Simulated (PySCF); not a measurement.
Working out the ionisation energy of Rn

Rn [Rn] (1S) → Rn⁺ [Xe] 4f14 5d10 6s2 6p5 (2P). All numbers are calculated (PySCF 2.14, scalar relativity by spin-free X2C-1e, in ANO-RCC-VTZP (8s7p5d3f2g, 93 functions)). Frozen: [Kr] 4d10 4f14. Energies in hartree (1 hartree = 27.21139 eV):

```tsv
part	Rn (lower)	Rn⁺ (upper)
UHF	-23554.985839	-23554.589308
CCSD correlation	-0.744372	-0.713064
(T)	-0.018578	-0.016850
```

Question: What does Hartree-Fock give?

Answer: (-23554.589308) − (-23554.985839) = 0.396531 hartree = 10.790 eV.

Question: What do CCSD and CCSD(T) give?

Answer: The CCSD correlation energies differ by 0.031308 hartree = 0.852 eV and the triples by 0.001728 hartree = 0.047 eV, so CCSD gives 11.642 eV and CCSD(T) 11.689 eV.

A first-order spin-orbit estimate adds -1.108 eV to CCSD(T) (valence and next inner shell), giving 10.581 eV against 10.748 eV (measured; NIST Atomic Spectra Database, ionization energies).

What remains against the reference includes basis incompleteness, the frozen core and higher excitations.
